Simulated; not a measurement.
Reactions of C$_{2}$H$_{6}$ClFSi (`C[SiH2]C(F)Cl`).

Calculated with an electronic-structure code (gas phase, PBE0-D4/def2-TZVP geometries, no zero-point term in ΔE). CBS: MP2 limit from def2 TZ/QZ plus the TZ coupled-cluster correction, frozen cores. This one scheme is used for every species. DFT in def2-TZVPP. B3LYP here is the variant with VWN-RPA as its local correlation; programs differ in this. def2 core potentials past Kr. For Ga, Te outer-core shells are correlated without core-valence functions, which leaves a few kJ/mol of doubt a bond. Scalar relativity is left out up to krypton. One conformer a species, not always the lowest.

```csv
reaction,B3LYP-D4 (kJ/mol),CCSD(T)/CBS(def2) (kJ/mol)
`C[SiH2]C(F)Cl` + H–F → `C[SiH2]F` + `FCCl`,-153,-149
`C[SiH2]C(F)Cl` + H₂ → `C[SiH2]CF` + HCl,-68,-70
`C[SiH2]C(F)Cl` + H₂S → `C[SiH2]C(F)S` + HCl,-13,-16
`C[SiH2]C(F)Cl` + `[Cl][GaH2]` → `C[SiH2][GaH][Cl]` + `FCCl`,-35,-34
`C[SiH2]C(F)Cl` + `CCO` → `CCO[SiH2]C` + `FCCl`,-110,-109
`C[SiH2]C(F)Cl` + `N[Si]1(F)C=N1` → `C[Si@H](F)[C@@H](F)Cl` + `N[SiH]1C=N1`,-3,-2
`C[SiH2]C(F)Cl` + `O=[C](S)[AlH][OH]` → `O[SiH2]C(F)Cl` + `[CH3][AlH][C](=O)S`,50,49
`C[SiH2]C(F)Cl` + H₂Te → `FC(Cl)[TeH]` + `C[SiH3]`,39,37
`C[SiH2]C(F)Cl` + `BSC(F)[SiH3]` → `BS[SiH2]C` + `F[C@@H]([SiH3])[C@@H](F)Cl`,-78,-85
`C[SiH2]C(F)Cl` + `C=CNC` → `C=CN(C)C` + `FC([SiH3])Cl`,62,63
```

Largest T1 diagnostic: 0.017, for `O=[C](S)[AlH][OH]`.

Wall times of runs on species here (2 to 15 atoms): PBE0-D4/def2-TZVPP single point (28 runs), 0.05 to 6.5 s each on 2 to 4 threads, plus one NVIDIA H100 GPU for one of the runs; PBE0-D4/def2-TZVP vibrational analysis (22 runs), 0.15 s to 4.2 min each on 2 to 4 threads. They ran on various AMD EPYC, Arm Neoverse and Intel Xeon processors (where recorded). Some hosts and some GPUs were shared, and the program was a development build.
